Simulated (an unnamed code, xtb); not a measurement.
## Relaxing a trial structure of CH3AlBrFSi

The starting geometry of this gas-phase singlet was built from a drawn formula by distance geometry and a force field; its bonds are those of `F/[SiH]=[C](/[AlH2])Br`.

```yaml
atoms:
  - { symbol: C, position_ang: [-0.9869, -1.1479, -0.7979] }
  - { symbol: Al, position_ang: [0.1651, -2.1542, -2.0061] }
  - { symbol: Br, position_ang: [-0.3952, 0.4301, 0.1094] }
  - { symbol: F, position_ang: [-3.5954, -0.8758, 0.5296] }
  - { symbol: Si, position_ang: [-2.5693, -1.7302, -0.5120] }
  - { symbol: H, position_ang: [-3.0433, -2.8929, -1.2108] }
  - { symbol: H, position_ang: [-0.3311, -3.4280, -2.7415] }
  - { symbol: H, position_ang: [1.6997, -1.6109, -2.2417] }
```

Predict what becomes of its bonds when it is optimised with r2SCAN-D4/def2-SVP.

It keeps its bonds, and is `F/[SiH]=[C](/[AlH2])Br`.

The energy falls by 0.26 eV over 7 steps:

```tsv
step	E − E(last) (eV)
1	0.265
2	0.064
3	0.028
4	0.001
5	0.000
6	0.000
7	0.000
```

Final geometry (Å):

```xyz
8

C    -0.9309   -1.1076   -0.7759
Al    0.1986   -2.0975   -1.9810
Br   -0.2851    0.4611    0.1041
F    -3.6602   -1.0506    0.4179
Si   -2.5262   -1.6952   -0.5333
H    -3.0723   -2.8991   -1.1872
H    -0.4648   -3.3849   -2.6422
H     1.6846   -1.6361   -2.2735
```

From the same start GFN2-xTB ends elsewhere, differing in Al2–Br3 (2.45 against 3.34 Å here).

The end wasn't checked by frequencies. Run with the unnamed code, 14 s on 2 threads of Intel(R) Xeon(R) 6975P-C (Granite Rapids) (shared host).
